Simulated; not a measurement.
`[F][Zn][GaH2]` + `CC(C)[O][GeH2][F]` → `CC(C)[O][Zn][F]` + `[F][GeH2][GaH2]`  (redistribution)

Program: an electronic-structure code. Geometries: PBE0-D4/def2-TZVP. ΔE: electronic, gas phase. CCSD(T)/CBS is the MP2 limit (def2-TZVPP, def2-QZVPP) plus CCSD(T) − MP2 in def2-TZVPP, frozen cores. DFT in def2-TZVPP. For Ga, Ge outer-core shells are correlated without core-valence functions, which leaves a few kJ/mol of doubt a bond. Scalar relativity is left out up to krypton. One conformer a species, not always the lowest.

```csv
level,ΔE (kcal/mol)
ωB97X-V,12.5
r2SCAN,11.3
HF/def2-TZVPP,15.0
CCSD/def2-TZVPP,12.0
```

Q: What does CCSD(T)/CBS give? (An estimate is asked.)

A: The calculation gave: +12.0 kcal/mol. The listed levels differ from it by 0.5, -0.7, 3.0, 0.0 kcal/mol.

Largest T1 diagnostic among the species: 0.016.

From PBE to PBE0 (25 % exact exchange), in def2-TZVPP and without D4, ΔE moves by +0.9 kcal/mol. In def2-TZVPP, CCSD(T) changes the Hartree–Fock value by −3.3 kcal/mol (the triples alone add −0.2 kcal/mol) and MP2 by −3.0 kcal/mol.

Wall-clock times of runs on species here: PBE0-D4/def2-TZVP vibrational analysis (3 runs), 67 s to 1.8 min each. They ran on 2 threads of AMD EPYC 7R13 or Arm Neoverse V2 (where recorded), plus one NVIDIA H100 GPU for one of the runs. Some shared hosts and GPUs; development build.
